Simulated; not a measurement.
Reaction (ligand exchange at a Ge–O bond): `C#C[O][GeH2][CH3]` + H₂Se → `[CH3][GeH2][SeH]` + `C#CO`

Program: an electronic-structure code. Geometries: PBE0-D4/def2-TZVP. ΔE: electronic, gas phase. CCSD(T)/CBS adds triple-zeta CCSD(T) − MP2 to the extrapolated MP2 energy (def2 sets, frozen cores). This one scheme is used for every species. Functionals use def2-TZVPP. B3LYP here is the variant with VWN-RPA as its local correlation; programs differ in this. For Ge, Se outer-core shells are correlated without core-valence functions, which leaves a few kJ/mol of doubt a bond. Scalar relativity is left out up to krypton. One conformer a species, not always the lowest.

```json
{"level": "PBE-D4", "ΔE (kcal/mol)": "-3.6", "difference from CCSD(T)/CBS": "-1.1"}
{"level": "r2SCAN-D4", "ΔE (kcal/mol)": "-2.1", "difference from CCSD(T)/CBS": "0.4"}
{"level": "ωB97X-V", "ΔE (kcal/mol)": "-1.5", "difference from CCSD(T)/CBS": "1.0"}
{"level": "B2PLYP", "ΔE (kcal/mol)": "-1.5", "difference from CCSD(T)/CBS": "1.0"}
{"level": "PBE", "ΔE (kcal/mol)": "-3.8", "difference from CCSD(T)/CBS": "-1.3"}
{"level": "r2SCAN", "ΔE (kcal/mol)": "-2.2", "difference from CCSD(T)/CBS": "0.3"}
{"level": "B3LYP", "ΔE (kcal/mol)": "-2.0", "difference from CCSD(T)/CBS": "0.5"}
{"level": "CCSD(T)/def2-TZVPP", "ΔE (kcal/mol)": "-1.5", "difference from CCSD(T)/CBS": "1.0"}
{"level": "HF/def2-QZVPP", "ΔE (kcal/mol)": "-0.8", "difference from CCSD(T)/CBS": "1.7"}
{"level": "HF/CBS(def2)", "ΔE (kcal/mol)": "-0.7", "difference from CCSD(T)/CBS": "1.8"}
{"level": "CCSD(T)/CBS", "ΔE (kcal/mol)": "-2.5", "difference from CCSD(T)/CBS": "0"}
```

Largest T1 diagnostic among the species: 0.013.

CCSD(T)/CBS has its own doubt, a few kJ/mol and more with outer-core shells, so smaller differences from it don't rank the levels.

Wall times of runs on species here (3 to 11 atoms): PBE-D4/def2-TZVPP single point (4 runs), 0.5 to 2.2 s each; wB97X-V/def2-TZVPP single point (4 runs), 1.1 to 7 s each; PBE0-D4/def2-TZVP vibrational analysis (3 runs), 4.5 to 64 s each; CCSD(T)/def2-TZVPP single point (4 runs), 1.4 s to 4 min each. They ran on 2 to 4 threads of AMD EPYC 7R13 or Arm Neoverse V2 (where recorded). Some hosts were shared, and the program was a development build.
